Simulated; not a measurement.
**Molecular dynamics of CH₂ClNOSSi**

Input:

```yaml
crystal:
  periodic: [false, false, false]
  atoms:
    - { symbol: "N", position_ang: [-0.234595, -1.548971, -0.242299] }
    - { symbol: Si, position_ang: [0.396075, 0.129081, -0.251827] }
    - { symbol: Cl, position_ang: [0.59386, 0.794099, -2.286] }
    - { symbol: O, position_ang: [-1.075525, 1.096942, 0.288972] }
    - { symbol: C, position_ang: [-0.027428, 1.345724, 1.160136] }
    - { symbol: S, position_ang: [0.338633, 2.179875, 2.47441] }
    - { symbol: H, position_ang: [-0.44512, -1.842937, -1.243372] }
    - { symbol: H, position_ang: [0.546101, -2.211012, 0.044281] }
magnetization:
  spin_polarized: true
basis:
  gaussian: { orbitals: STO-3G }
hamiltonian:
  xc: pbe
  dispersion: d4
md:
  timestep: 0.5
  n_steps: 172
  ensemble: nvt_langevin
  temperature: 200.0
  initial_velocities: maxwell_boltzmann
  seed: 982851
  friction: 0.02
```

Command:

```bash
$ dft run input.yaml --threads 1 --pin off --max-ram 2048MiB --backend cpu --events-out ev --progress --plain --runs-dir out
```

It starts from a relaxed structure.

Output, in part (one step line in 6, the closing report, with atoms numbered from 0):

```
md step     0: t =     0.00 fs  T =   175.0 K  F+E_penalty+E_count = -35415.21280877 eV  E_kin = 0.180964 eV  (28 SCF iters)
md step     6: t =     3.00 fs  T =   114.3 K  F+E_penalty+E_count = -35415.15357673 eV  E_kin = 0.118158 eV  (26 SCF iters)
md step    12: t =     6.00 fs  T =   118.1 K  F+E_penalty+E_count = -35415.16413988 eV  E_kin = 0.122085 eV  (33 SCF iters)
md step    18: t =     9.00 fs  T =   127.9 K  F+E_penalty+E_count = -35415.15624403 eV  E_kin = 0.132238 eV  (26 SCF iters)
md step    24: t =    12.00 fs  T =    54.9 K  F+E_penalty+E_count = -35415.09376645 eV  E_kin = 0.056792 eV  (26 SCF iters)
md step    30: t =    15.00 fs  T =   115.5 K  F+E_penalty+E_count = -35415.14662697 eV  E_kin = 0.119424 eV  (34 SCF iters)
md step    36: t =    18.00 fs  T =    80.3 K  F+E_penalty+E_count = -35415.09373930 eV  E_kin = 0.083028 eV  (26 SCF iters)
md step    42: t =    21.00 fs  T =   123.6 K  F+E_penalty+E_count = -35415.11258247 eV  E_kin = 0.127810 eV  (27 SCF iters)
md step    48: t =    24.00 fs  T =   125.0 K  F+E_penalty+E_count = -35415.13983416 eV  E_kin = 0.129284 eV  (27 SCF iters)
md step    54: t =    27.00 fs  T =   108.5 K  F+E_penalty+E_count = -35415.08425445 eV  E_kin = 0.112210 eV  (25 SCF iters)
md step    60: t =    30.00 fs  T =   161.8 K  F+E_penalty+E_count = -35415.12691670 eV  E_kin = 0.167328 eV  (34 SCF iters)
md step    66: t =    33.00 fs  T =   137.8 K  F+E_penalty+E_count = -35415.08945561 eV  E_kin = 0.142488 eV  (26 SCF iters)
md step    72: t =    36.00 fs  T =   120.4 K  F+E_penalty+E_count = -35415.08083251 eV  E_kin = 0.124485 eV  (27 SCF iters)
md step    78: t =    39.00 fs  T =   144.7 K  F+E_penalty+E_count = -35415.13335954 eV  E_kin = 0.149682 eV  (34 SCF iters)
md step    84: t =    42.00 fs  T =   123.3 K  F+E_penalty+E_count = -35415.08126467 eV  E_kin = 0.127514 eV  (26 SCF iters)
md step    90: t =    45.00 fs  T =   200.5 K  F+E_penalty+E_count = -35415.12569539 eV  E_kin = 0.207329 eV  (33 SCF iters)
md step    96: t =    48.00 fs  T =   203.6 K  F+E_penalty+E_count = -35415.10760679 eV  E_kin = 0.210498 eV  (34 SCF iters)
md step   102: t =    51.00 fs  T =   166.9 K  F+E_penalty+E_count = -35415.06303314 eV  E_kin = 0.172539 eV  (26 SCF iters)
md step   108: t =    54.00 fs  T =   208.3 K  F+E_penalty+E_count = -35415.11583649 eV  E_kin = 0.215365 eV  (33 SCF iters)
md step   114: t =    57.00 fs  T =   227.9 K  F+E_penalty+E_count = -35415.09594850 eV  E_kin = 0.235670 eV  (26 SCF iters)
md step   120: t =    60.00 fs  T =   261.3 K  F+E_penalty+E_count = -35415.13270998 eV  E_kin = 0.270173 eV  (27 SCF iters)
md step   126: t =    63.00 fs  T =   205.9 K  F+E_penalty+E_count = -35415.13307767 eV  E_kin = 0.212879 eV  (27 SCF iters)
md step   132: t =    66.00 fs  T =   153.4 K  F+E_penalty+E_count = -35415.09342182 eV  E_kin = 0.158674 eV  (25 SCF iters)
md step   138: t =    69.00 fs  T =   185.1 K  F+E_penalty+E_count = -35415.14703134 eV  E_kin = 0.191439 eV  (34 SCF iters)
md step   144: t =    72.00 fs  T =   112.0 K  F+E_penalty+E_count = -35415.05757438 eV  E_kin = 0.115787 eV  (26 SCF iters)
md step   150: t =    75.00 fs  T =   156.6 K  F+E_penalty+E_count = -35415.08389904 eV  E_kin = 0.161929 eV  (34 SCF iters)
md step   156: t =    78.00 fs  T =   206.9 K  F+E_penalty+E_count = -35415.14264020 eV  E_kin = 0.213957 eV  (33 SCF iters)
md step   162: t =    81.00 fs  T =   172.4 K  F+E_penalty+E_count = -35415.08047257 eV  E_kin = 0.178267 eV  (30 SCF iters)
md step   168: t =    84.00 fs  T =   243.5 K  F+E_penalty+E_count = -35415.13170370 eV  E_kin = 0.251776 eV  (33 SCF iters)
md step   172: t =    86.00 fs  T =   203.2 K  F+E_penalty+E_count = -35415.08102940 eV  E_kin = 0.210123 eV  (28 SCF iters)
Total energy: -35415.08104938 eV, -1301.4802233606 hartree
Atom 0 at    -0.079901    -1.601687    -0.134945 Å, force    -1.779736     1.035951    -1.581818 eV/Å
Atom 1 at     0.514441     0.074409    -0.331749 Å, force    -0.257147     0.322504     0.133644 eV/Å
Atom 2 at     0.664290     0.669666    -2.378031 Å, force     0.029140    -0.074925    -0.166718 eV/Å
Atom 3 at    -0.965098     1.012288     0.224781 Å, force     0.492295    -0.068011    -0.147168 eV/Å
Atom 4 at     0.141952     1.324342     1.020377 Å, force    -0.825713     0.051938    -0.045540 eV/Å
Atom 5 at     0.415442     2.219984     2.307690 Å, force     0.422140     0.294706     0.433386 eV/Å
Atom 6 at    -0.227209    -1.982833    -1.130283 Å, force    -0.150739     0.067115     0.386206 eV/Å
Atom 7 at     0.715946    -2.147464     0.169478 Å, force     2.069759    -1.629278     0.988009 eV/Å
Dipole moment:     0.301260    -0.443423     0.251191 e Å
```

The run went to its last step. A run of 0.086 ps of so small a system gives no equilibrium averages. Limits of this set-up: minimal basis.

The same pairs are bonded in the first frame and the last. Pairs count as bonded within 1.25 times the sum of covalent radii (0.12 Å more for H–H).

Last frame:

```xyz
8
Properties=species:S:1:pos:R:3
N -0.080 -1.602 -0.135
Si 0.514 0.074 -0.332
Cl 0.664 0.670 -2.378
O -0.965 1.012 0.225
C 0.142 1.324 1.020
S 0.415 2.220 2.308
H -0.227 -1.983 -1.130
H 0.716 -2.147 0.170
```

The run took 10 min on 1 thread of Arm Neoverse V1, on a shared host, peak memory 0.12 GiB.
